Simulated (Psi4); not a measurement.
C₃H₁₂AsGa (SMILES [AsH3].[CH3][Ga]([CH3])[CH3]), singlet, geometry from GFN2-xTB (such geometries of metal compounds can be far from the true shape); PBE0/3-21G (Psi4 1.11).

The Psi4 input:
```
memory 2 GB

molecule mol {
0 1
Ga   -0.737832    0.541728    0.708226
C    -0.087444    2.381781    0.103080
H     1.005694    2.391584    0.023989
H    -0.365769    3.172875    0.805631
H    -0.495896    2.653194   -0.875497
C    -0.056010   -0.263110    2.455076
H     0.867315    0.223184    2.784672
H     0.152751   -1.331227    2.331132
H    -0.782944   -0.168254    3.267217
C    -2.242385   -0.390442   -0.316441
H    -3.221025    0.054985   -0.114181
H    -2.307096   -1.450426   -0.049639
H    -2.077163   -0.325890   -1.398107
As    1.228048   -0.875684   -1.103145
H     0.815372   -0.117155   -2.319696
H     0.570322   -2.097661   -1.655760
H     2.500694   -1.270582   -1.801272
}

set {
  basis 3-21g
  reference rks
}

energy('pbe0')
print_variables()
```

Question: What does Psi4 print? Leave out banner, timings and long lists.

Answer: 
```
   => Loading Basis Set <=

    Name: 3-21G
    Role: ORBITAL
    Keyword: BASIS

         ---------------------------------------------------------
                                   SCF
               by Justin Turney, Rob Parrish, Andy Simmonett
                          and Daniel G. A. Smith
                              RKS Reference
         ---------------------------------------------------------

  ==> Geometry <==

    Molecular point group: c1
    Full point group: C1

    Geometry (in Angstrom), charge = 0, multiplicity = 1:

       Center              X                  Y                   Z               Mass
    ------------   -----------------  -----------------  -----------------  -----------------
         GA          -0.785543986462     0.571850683346     0.739108484209    68.925573500000
         C           -0.135155986462     2.411903683346     0.133962484209    12.000000000000
         H            0.957982013538     2.421706683346     0.054871484209     1.007825032230
         H           -0.413480986462     3.202997683346     0.836513484209     1.007825032230
         H           -0.543607986462     2.683316683346    -0.844614515791     1.007825032230
         C           -0.103721986462    -0.232987316654     2.485958484209    12.000000000000
         H            0.819603013538     0.253306683346     2.815554484209     1.007825032230
         H            0.105039013538    -1.301104316654     2.362014484209     1.007825032230
         H           -0.830655986462    -0.138131316654     3.298099484209     1.007825032230
         C           -2.290096986462    -0.360319316654    -0.285558515791    12.000000000000
         H           -3.268736986462     0.085107683346    -0.083298515791     1.007825032230
         H           -2.354807986462    -1.420303316654    -0.018756515791     1.007825032230
         H           -2.124874986462    -0.295767316654    -1.367224515791     1.007825032230
         AS           1.180336013538    -0.845561316654    -1.072262515791    74.921594570000
         H            0.767660013538    -0.087032316654    -2.288813515791     1.007825032230
         H            0.522610013538    -2.067538316654    -1.624877515791     1.007825032230
         H            2.452982013538    -1.240459316654    -1.770389515791     1.007825032230

  Running in c1 symmetry.

  Rotational constants: A =      0.07942  B =      0.03046  C =      0.03038 [cm^-1]
  Rotational constants: A =   2380.92518  B =    913.06543  C =    910.62463 [MHz]
  Nuclear repulsion =  624.217203845738482

  Charge       = 0
  Multiplicity = 1
  Electrons    = 94
  Nalpha       = 47
  Nbeta        = 47

  ==> Algorithm <==

  SCF Algorithm Type is DF.
  DIIS enabled.
  MOM disabled.
  Fractional occupation disabled.
  Guess Type is SAD.
  Energy threshold   = 1.00e-06
  Density threshold  = 1.00e-06
  Integral threshold = 1.00e-12

  ==> Primary Basis <==

  Basis Set: 3-21G
    Blend: 3-21G
    Number of shells: 59
    Number of basis functions: 97
    Number of Cartesian functions: 97
    Spherical Harmonics?: false
    Max angular momentum: 2

  ==> DFT Potential <==

   => LibXC <=

    Version 7.1.2
    S. Lehtola, C. Steigemann, M. J. T. Oliveira, and M. A. L. Marques,  SoftwareX 7, 1–5 (2018) (10.1016/j.softx.2017.11.002)

   => Composite Functional: PBE0 <=

    PBE0 Hyb-GGA Exchange-Correlation Functional

    C. Adamo and V. Barone,  J. Chem. Phys. 110, 6158 (1999) (10.1063/1.478522)
    M. Ernzerhof and G. E. Scuseria,  J. Chem. Phys. 110, 5029 (1999) (10.1063/1.478401)

    Deriv               =              1
    GGA                 =           TRUE
    Meta                =          FALSE

    Exchange Hybrid     =           TRUE
    MP2 Hybrid          =          FALSE

   => Exchange Functionals <=

    0.7500   Perdew, Burke & Ernzerhof

   => Exact (HF) Exchange <=

    0.2500               HF

   => Correlation Functionals <=

    1.0000   Perdew, Burke & Ernzerhof

   => LibXC Density Thresholds  <==

    XC_HYB_GGA_XC_PBEH:  1.00E-15

   => Molecular Quadrature <=

    Radial Scheme          =       TREUTLER
    Pruning Scheme         =           NONE
    Nuclear Scheme         =       TREUTLER

    Blocking Scheme        =         OCTREE
    BS radius alpha        =              1
    Pruning alpha          =              1
    Radial Points          =             75
    Spherical Points       =            302
    Total Points           =         364376
    Total Blocks           =           2721
    Max Points             =            256
    Max Functions          =             87
    Weights Tolerance      =       1.00E-15

   => Loading Basis Set <=

    Name: (3-21G AUX)
    Role: JKFIT
    Keyword: DF_BASIS_SCF

  ==> Integral Setup <==

  SCF_SUBTYPE=INCORE selected. In-core MEM_DF algorithm will be used.
  Using in-core AOs.

  ==> MemDFJK: Density-Fitted J/K Matrices <==

    J tasked:                   Yes
    K tasked:                   Yes
    wK tasked:                   No
    Algorithm:                 Core
    Schwarz Cutoff:           1E-12
    Mask sparsity (%):       9.9904
    Fitting Condition:        1E-10

   => Auxiliary Basis Set <=

  Basis Set: (3-21G AUX)
    Blend: DEF2-UNIVERSAL-JKFIT
    Number of shells: 267
    Number of basis functions: 1249
    Number of Cartesian functions: 1249
    Spherical Harmonics?: false
    Max angular momentum: 5

  Minimum eigenvalue in the overlap matrix is 7.2887401150E-03.
  Reciprocal condition number of the overlap matrix is 1.6296153804E-03.
    Using symmetric orthogonalization.

  ==> Pre-Iterations <==

  SCF Guess: Superposition of Atomic Densities via on-the-fly atomic UHF (no occupation information).

   -------------------------
    Irrep   Nso     Nmo
   -------------------------
     A         97      97
   -------------------------
    Total      97      97
   -------------------------

  ==> Iterations <==

                           Total Energy        Delta E     RMS |[F,P]|

   @DF-RKS iter SAD: -4253.38359334836241   -4.25338e+03   0.00000e+00
   @DF-RKS iter   1: -4259.67619529673266   -6.29260e+00   1.53492e-02 ADIIS/DIIS
   @DF-RKS iter   2: -4260.09220484063189   -4.16010e-01   1.06301e-02 ADIIS/DIIS
   @DF-RKS iter   3: -4260.73751609851934   -6.45311e-01   1.62752e-03 ADIIS/DIIS
   @DF-RKS iter   4: -4260.75093876818573   -1.34227e-02   6.23347e-04 ADIIS/DIIS
   @DF-RKS iter   5: -4260.75286789229540   -1.92912e-03   1.30964e-04 ADIIS/DIIS
   @DF-RKS iter   6: -4260.75296530257037   -9.74103e-05   1.68318e-05 DIIS
   @DF-RKS iter   7: -4260.75296769077977   -2.38821e-06   4.77146e-06 DIIS
   @DF-RKS iter   8: -4260.75296781087764   -1.20098e-07   1.56906e-06 DIIS
   @DF-RKS iter   9: -4260.75296782420264   -1.33250e-08   2.90249e-07 DIIS
  Energy and wave function converged.

  ==> Post-Iterations <==

   Electrons on quadrature grid:
      Ntotal   =   94.0000363294 ; deviation = 3.633e-05

    Orbital Energies [Eh]
    ---------------------

    Doubly Occupied:

[...]
    Virtual:

[...]
    Final Occupation by Irrep:
              A
    DOCC [    47 ]
    NA   [    47 ]
    NB   [    47 ]

  @DF-RKS Final Energy: -4260.75296782420264

   => Energetics <=

    Nuclear Repulsion Energy =            624.2172038457384815
    One-Electron Energy =               -7185.8920219817355246
    Two-Electron Energy =                2435.4732665886649556
    DFT Exchange-Correlation Energy =    -134.5514162768703272
    Empirical Dispersion Energy =           0.0000000000000000
    VV10 Nonlocal Energy =                  0.0000000000000000
    Total Energy =                      -4260.7529678242026421

Computation Completed

Properties will be evaluated at   0.000000,   0.000000,   0.000000 [a0]

Properties computed using the SCF density matrix

 Multipole Moments:

 ------------------------------------------------------------------------------------
     Multipole            Electronic (a.u.)      Nuclear  (a.u.)        Total (a.u.)
 ------------------------------------------------------------------------------------

 L = 1.  Multiply by 2.5417464519 to convert [e a0] to [Debye]
 Dipole X            :          8.8592457           -8.4752586            0.3839871
 Dipole Y            :         -5.6846543            5.3508148           -0.3338395
 Dipole Z            :         -6.0397369            5.4857871           -0.5539498
 Magnitude           :                                                    0.7521670

 ------------------------------------------------------------------------------------

  Variable Map:
  ----------------------------------------------------------------------------
[...]
  Array Variable Map:
  ----------------------------------------------------------------------------
[...]
[...]
```
